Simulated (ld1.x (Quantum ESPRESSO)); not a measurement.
## LDA (PZ) PAW dataset for plutonium (Pu), scalar-relativistic all-electron reference.

The input file (ld1.x (Quantum ESPRESSO) 7.5):

```
&input
   title='Pu', zed=94., rel=1, dft='PZ', iswitch=3,
   config='[Rn] 5f5 6d0 7s0 7p0',
   nld=4, rlderiv=4.10, eminld=-6.0, emaxld=5.0, deld=0.02
 /
 &inputp
   pseudotype=3, lpaw=.true., tm=.true., lloc=-1, rcloc=1.45,
   nlcc=.true., new_core_ps=.true., rcore=1.10,
   which_augfun='BESSEL', rmatch_augfun=1.60,
   file_pseudopw='Pu.UPF', file_wfcaegen='ae.wfc', file_wfcncgen='nc.wfc', file_beta='beta', file_chi='chi', file_wfcusgen='us.wfc'
 /
8
7S  1  0   0.00   0.00  2.25  2.45  0.0
7S  1  0   0.00  -0.45  2.25  2.45  0.0
6P  2  1   6.00   0.00  2.15  2.50  0.0
7P  3  1   0.00   0.00  2.15  2.50  0.0
6D  3  2   0.00   0.00  3.05  3.80  0.0
6D  3  2   0.00   0.10  3.05  3.80  0.0
5F  4  3   5.00   0.00  1.55  1.75  0.0
5F  4  3   0.00  -1.50  1.55  1.75  0.0
 &test
   configts(1)='5f5 6p6 6d0 7s0 7p0'
 /
```

Command:

```bash
ld1.x < Pu.in > Pu.out
```

Resulting log (shortened: banner, matrices, multipoles, cross overlaps and the repeated all-electron block are left out):

```
Program LD1 v.7.5
     --------------------------- All-electron run ----------------------------

     Pu
     scalar relativistic calculation

     atomic number is 94.00
     dft =PZ   lsd =0 sic =0 latt =0  beta=0.20 tr2=1.0E-14
     Exchange-correlation= PZ
                           (   1   1   0   0   0   0   0)
     mesh =1293 r(mesh) = 100.15362 a.u. xmin = -7.00 dx = 0.01250
     1 Ry =  13.60569312 eV, c = 137.03599908

     n l     nl                  e(Ry)          e(Ha)          e(eV)
     1 0     1S 1( 2.00)     -8992.4024     -4496.2012   -122347.8678
     2 0     2S 1( 2.00)     -1696.8990      -848.4495    -23087.4865
     2 1     2P 1( 6.00)     -1398.5221      -699.2611    -19027.8630
     3 0     3S 1( 2.00)      -432.8338      -216.4169     -5889.0034
     3 1     3P 1( 6.00)      -350.5142      -175.2571     -4768.9888
     4 0     4S 1( 2.00)      -113.0549       -56.5274     -1538.1899
     4 1     4P 1( 6.00)       -86.2040       -43.1020     -1172.8651
     3 2     3D 1(10.00)      -281.6884      -140.8442     -3832.5664
     5 0     5S 1( 2.00)       -26.8589       -13.4294      -365.4338
     5 1     5P 1( 6.00)       -18.4351        -9.2176      -250.8229
     4 2     4D 1(10.00)       -60.0940       -30.0470      -817.6199
     6 0     6S 1( 2.00)        -5.5644        -2.7822       -75.7075
     5 2     5D 1(10.00)        -9.8253        -4.9126      -133.6800
     4 3     4F 1(14.00)       -32.6958       -16.3479      -444.8495
     6 1     6P 1( 6.00)        -3.5253        -1.7626       -47.9636
     5 3     5F 1( 5.00)        -2.1011        -1.0505       -28.5869
     6 2     6D 1( 0.00)        -1.6892        -0.8446       -22.9822
     7 0     7S 1( 0.00)        -1.6686        -0.8343       -22.7026
     7 1     7P 1( 0.00)        -1.1899        -0.5949       -16.1894

     final scf error:  3.3E-15 reached in  26 iterations

     Etot =  -59109.940121 Ry,  -29554.970060 Ha, -804231.705799 eV

     Ekin =   70266.977248 Ry,   35133.488624 Ha,  956030.929122 eV
     Encl = -150185.133754 Ry,  -75092.566877 Ha,-2043372.841499 eV
     Eh   =   21759.317992 Ry,   10879.658996 Ha,  296050.603172 eV
     Exc  =    -951.101607 Ry,    -475.550804 Ha,  -12940.396594 eV

     normalization and overlap integrals

     s(1S/1S) =  1.000000  <r> =   0.0132  <r2> =    0.0002  r(max) =   0.0078
     s(2S/2S) =  1.000000  <r> =   0.0554  <r2> =    0.0037  r(max) =   0.0465
     s(2P/2P) =  1.000000  <r> =   0.0520  <r2> =    0.0033  r(max) =   0.0400
     s(3S/3S) =  1.000000  <r> =   0.1431  <r2> =    0.0235  r(max) =   0.1329
     s(3P/3P) =  1.000000  <r> =   0.1480  <r2> =    0.0254  r(max) =   0.1362
     s(4S/4S) =  1.000000  <r> =   0.3093  <r2> =    0.1079  r(max) =   0.2957
     s(4P/4P) =  1.000000  <r> =   0.3343  <r2> =    0.1268  r(max) =   0.3148
     s(3D/3D) =  1.000000  <r> =   0.1347  <r2> =    0.0212  r(max) =   0.1115
     s(5S/5S) =  1.000000  <r> =   0.6384  <r2> =    0.4554  r(max) =   0.6106
     s(5P/5P) =  1.000000  <r> =   0.7202  <r2> =    0.5821  r(max) =   0.6748
     s(4D/4D) =  1.000000  <r> =   0.3464  <r2> =    0.1380  r(max) =   0.3188
     s(6S/6S) =  1.000000  <r> =   1.3969  <r2> =    2.1770  r(max) =   1.2766
     s(5D/5D) =  1.000000  <r> =   0.8415  <r2> =    0.8040  r(max) =   0.7647
     s(4F/4F) =  1.000000  <r> =   0.3405  <r2> =    0.1354  r(max) =   0.2744
     s(6P/6P) =  1.000000  <r> =   1.7119  <r2> =    3.2827  r(max) =   1.5399
     s(5F/5F) =  1.000000  <r> =   1.2916  <r2> =    2.0189  r(max) =   0.9819
     s(6D/6D) =  1.000000  <r> =   2.4520  <r2> =    6.7928  r(max) =   2.1312
     s(7S/7S) =  1.000000  <r> =   3.1353  <r2> =   10.8997  r(max) =   2.9131
     s(7P/7P) =  1.000000  <r> =   3.8855  <r2> =   16.7919  r(max) =   3.6028

     ------------------------ End of All-electron run ------------------------

     --------------------- Generating PAW atomic setup --------------------

      Generating local potential from pseudized AE potential:
      Matching radius rcloc =   1.4500

      Local pseudo, rcloc= 1.465 Estimated cut-off energy=    11.22 Ry

      Computing core charge for nlcc:

       r > 1.11 : true rho core
      Core charge pseudized with two Bessel functions
      Integrated core pseudo-charge :  26.83
      Wfc-us  7S rcutus= 2.476  Estimated cut-off energy=    19.24 Ry
      Wfc-us  7S rcutus= 2.476  Estimated cut-off energy=     7.64 Ry
      Wfc-us  6P rcutus= 2.476  Estimated cut-off energy=    13.88 Ry
      Wfc-us  7P rcutus= 2.476  Estimated cut-off energy=    25.41 Ry
      Wfc-us  6D rcutus= 3.787  Estimated cut-off energy=     8.51 Ry
      Wfc-us  6D rcutus= 3.787  Estimated cut-off energy=     7.79 Ry
      Wfc-us  5F rcutus= 1.745  Estimated cut-off energy=    52.27 Ry
      Wfc-us  5F rcutus= 1.745  Estimated cut-off energy=    57.66 Ry

     Required augmentation: BESSEL   radius:    1.600000
     Suggested rho cutoff for augmentation:  58.99 Ry

     Estimated PAW energy =-1031.288538 Ryd

     ------------------- End of pseudopotential generation -------------------

     Computing logarithmic derivative in   4.10816

       Warning: n=1, l=0 expected 0 nodes, found 1
       Setting wfc to zero for this iteration
       (This warning will only be printed once per wavefunction)

       Zero norm: self consistency problem; state:  4 (l=  0, j=0.0)
     Computing logarithmic derivative in   4.10816
     Computing the partial wave expansion
     R is outside the sphere for l=    0 j= 0.00
     R is outside the sphere for l=    0 j= 0.00
     R is outside the sphere for l=    1 j= 0.00
     R is outside the sphere for l=    1 j= 0.00
     R is outside the sphere for l=    2 j= 0.00
     R is outside the sphere for l=    2 j= 0.00
     R is outside the sphere for l=    3 j= 0.00
     R is outside the sphere for l=    3 j= 0.00

     ---------------------- Testing the pseudopotential ----------------------

     Pu
     scalar relativistic calculation

     atomic number is 94.00   valence charge is 14.00
     dft = SLA  PZ   NOGX NOGC   lsd =0 sic =0 latt =0  beta=0.20 tr2=1.0E-14
     mesh =1293 r(mesh) = 100.15362 xmin = -7.00 dx = 0.01250

     n l     nl             e AE (Ry)        e PS (Ry)    De AE-PS (Ry)
     4 3     5F   1( 5.00)       -2.10110       -2.10110        0.00000
     2 1     6P   1( 6.00)       -3.52526       -3.52526        0.00000
     3 2     6D   1( 0.00)       -1.68916       -1.68916        0.00000
     1 0     7S   1( 0.00)       -1.66861       -1.66861        0.00000
     3 1     7P   1( 0.00)       -1.18990       -1.18990       -0.00000

     eps = 3.9E-16  iter =  4

     Etot =  -59109.940121 Ry,  -29554.970060 Ha, -804231.705799 eV
     Etotps = -1031.288546 Ry,    -515.644273 Ha,  -14031.395471 eV

     Ekin =     237.989724 Ry,     118.994862 Ha,    3238.015147 eV
     Encl =    -389.745524 Ry,    -194.872762 Ha,   -5302.757989 eV
     Ehrt =      71.568858 Ry,      35.784429 Ha,     973.743913 eV
     Ecxc =    -951.101603 Ry,    -475.550802 Ha,  -12940.396543 eV
     (Ecc =     -71.703360 Ry,     -35.851680 Ha,    -975.573908 eV)

     ---------------------- End of pseudopotential test ----------------------
```

The ghost test of this file was not conclusive. Its overlap operator is not positive definite in a basis up to 400 Ry (lowest eigenvalue s -0.07, p -0.01), so the file is unfit for use: the generalised eigenproblem breaks down once the basis is large enough, and its test numbers describe a broken file.

Generation and configuration tests took about 1.6 s on one core of a shared server CPU.

Transferability test of the new file with ld1.x, input:

```
&input
   title='Pu', zed=94., rel=1, dft='PZ', iswitch=2,
   config='[Rn] 5f5 6d0 7s0 7p0'
 /
 &test
   file_pseudo='Pu.UPF', nconf=10,
   configts(1)='5f5 6p6 6d0 7s0 7p0',
   configts(2)='5f6 6p6 6d0 7s2 7p0',
   configts(3)='5f6 6p6 6d0 7s1 7p0',
   configts(4)='5f6 6p6 6d0 7s0 7p0',
   configts(5)='5f6 6p6 6d0 7s1 7p1',
   configts(6)='5f6 6p6 6d0 7s1.5 7p0',
   configts(7)='5f4 6p6 6d0 7s0 7p0',
   configts(8)='5f6 6p6 6d0.5 7s1.5 7p0',
   configts(9)='5f5 6p6 6d0 7s0 7p0', lsdts(9)=1,
   configts(10)='5f6 6p6 6d0 7s2 7p0', lsdts(10)=1
 /
```

```bash
ld1.x < Pu.test.in > Pu.test.out
```

Pseudopotential blocks of its output, shortened (energy terms left out; the distinct warnings before each block abridged to one line each):

```
     Warning: n=1, l=0 expected 0 nodes, found 1
     ---------------------- Testing the pseudopotential ----------------------

     n l     nl             e AE (Ry)        e PS (Ry)    De AE-PS (Ry)
     4 3     5F   1( 5.00)       -2.10110       -2.10110        0.00000
     2 1     6P   1( 6.00)       -3.52526       -3.52526        0.00000
     3 2     6D   1( 0.00)       -1.68916       -1.68916        0.00000
     1 0     7S   1( 0.00)       -1.66861       -1.66861        0.00000
     3 1     7P   1( 0.00)       -1.18990       -1.18990       -0.00000

     eps = 3.9E-16  iter =  4

     Etot =  -59109.940120 Ry,  -29554.970060 Ha, -804231.705797 eV
     Etotps = -1031.288546 Ry,    -515.644273 Ha,  -14031.395471 eV

     ---------------------- End of pseudopotential test ----------------------
```

The test run then stopped with an error in new_paw_hamiltonian: “negative rho”.
